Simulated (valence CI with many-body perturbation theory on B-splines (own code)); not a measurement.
Results of a calculation; reference values are marked as such.
From CI to CI+MBPT in Bk XLVIII

Level of theory: configuration interaction combined with many-body perturbation theory (CI+MBPT): four valence electrons over a frozen Dirac-Fock core [Kr] 4d10, radial functions for each j: 8 s, 8 p, 9 d, 9 f, 6 g, 3 h, 2 i, with the one-electron correlation potential Σ1, the two-electron term Σ2, the three-electron term Σ3, Breit, model QED; selected CI, second order for the rest, scaled by the run's own slope (own B-spline code, finite nucleus).

No measured spectrum was set against this ion. As an estimate, large intervals hold to a few tenths of a per cent, small ones and those within an open d or f shell to about a per cent. Core correlation moves these levels by up to 11000 cm⁻¹, and in measured spectra 5 to 20 % of such shifts remained as error; rates that hang on mixing are uncertain with them. Only levels of the ground parity were solved; by the run's estimate the other parity begins above the list, which can be wrong where configurations are misplaced.

Each rung adds one term. CI alone is the Dirac-Coulomb CI over the frozen core; QED comes last and gives the full result, which names the levels. Energies are above (4f5/2^4) J=4 on the same rung, in cm⁻¹.

Levels are named by their leading jj configuration (3d3/2^4 stands for four electrons in 3d with j = 3/2), which in mixed levels can hold well under half, so a name can repeat and another be missing. Letters in brackets count levels of one name in rising energy.

```csv
Level,CI alone
(4f5/2^4) J=2,49382
(4f5/2^3 4f7/2) J=5 [a],126326
(4f5/2^4) J=0,151592
(4f5/2^3 4f7/2) J=4 [a],156297
(4f5/2^3 4f7/2) J=1 [a],164863
(4f5/2^3 4f7/2) J=6 [a],171236
(4f5/2^3 4f7/2) J=7,182797
(4f5/2^3 4f7/2) J=3 [a],180162
(4f5/2^3 4f7/2) J=2 [a],183717
(4f5/2^3 4f7/2) J=8,190458
(4f5/2^3 4f7/2) J=3 [b],189663
(4f5/2^3 4f7/2) J=2 [b],200561
(4f5/2^3 4f7/2) J=5 [b],222011
(4f5/2^3 4f7/2) J=4 [b],249746
(4f5/2^3 4f7/2) J=1 [b],268786
(4f5/2^2 4f7/2^2) J=6 [a],281689
```

(1) What do these energies become with core correlation, Breit and QED?

(2) How does the ionisation energy move along the ladder, and which term matters most?

Results:

(1) (4f5/2^4) J=2 48526 (-856); (4f5/2^3 4f7/2) J=5 [a] 125619 (-707); (4f5/2^4) J=0 149299 (-2294); (4f5/2^3 4f7/2) J=4 [a] 155091 (-1207); (4f5/2^3 4f7/2) J=1 [a] 165140 (+277); (4f5/2^3 4f7/2) J=6 [a] 166880 (-4356); (4f5/2^3 4f7/2) J=7 176195 (-6601); (4f5/2^3 4f7/2) J=3 [a] 178575 (-1587); (4f5/2^3 4f7/2) J=2 [a] 181812 (-1905); (4f5/2^3 4f7/2) J=8 182198 (-8259); (4f5/2^3 4f7/2) J=3 [b] 187786 (-1878); (4f5/2^3 4f7/2) J=2 [b] 197762 (-2799); (4f5/2^3 4f7/2) J=5 [b] 216489 (-5522); (4f5/2^3 4f7/2) J=4 [b] 244447 (-5299); (4f5/2^3 4f7/2) J=1 [b] 265930 (-2855); (4f5/2^2 4f7/2^2) J=6 [a] 279118 (-2571).

(2) CI alone 2424.7, + Σ1 2428.6, + Σ2 2439.7, + Σ3 2439.8, + Breit 2438.6, + QED 2438.9 eV. The largest step is Σ2, 11.1 eV. NIST lists 2410 ± 120 eV (theoretical).

The calculation behind this took 4.8 min of wall time on one thread of Intel Xeon at 2.3 GHz. The host was shared with other jobs.
